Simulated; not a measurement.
Results of a calculation; reference values are marked as such.
Initial-state core-level shifts of the protactinium ion Pa2+ when its valence configuration changes from [Rn] 5f2 6d1. Code: a radial shooting solver on a logarithmic mesh with Libxc functionals. Model: Dirac Kohn-Sham, BLYP, spin-unpolarised, spherical densities, finite nucleus; open shells are shared between the two j in proportion to 2j + 1; Fermi nuclear charge, rms radius 5.6995 fm. Shifts are changes of the shell-averaged eigenvalues in eV (positive: less bound); the change of the density at the nucleus, which sets a Mossbauer isomer shift, is in e/bohr^3, on a base of 5.725e+06.

valence               2p       3d       4p      6s  density at nucleus
5f1 6d2           -4.535   -4.895   -4.854  -2.918               +87.0
6d1 7s2          -13.312  -14.086  -13.915  -9.321              +714.4
5f1 6d1 7p1       -7.454   -7.807   -7.745  -5.683              +111.9
5f1 7p2          -10.473  -10.816  -10.726  -8.477              +142.0
5f1 7s1 7p1       -9.261   -9.602   -9.512  -7.327              +366.3
5f2 7s1           -1.528   -1.514   -1.497  -1.484              +216.6
5f1.5 6d1 7s0.5   -2.989   -3.155   -3.129  -2.196              +152.0
5f1 6d1 7s1       -6.224   -6.575   -6.512  -4.498              +321.1
5f2.5 6d0.5       +2.035   +2.188   +2.178  +1.374               -37.8

Time and hardware: 10 timed runs behind this took 0.24 to 0.28 s of wall time each (median 0.27 s), on one thread (processor not recorded).
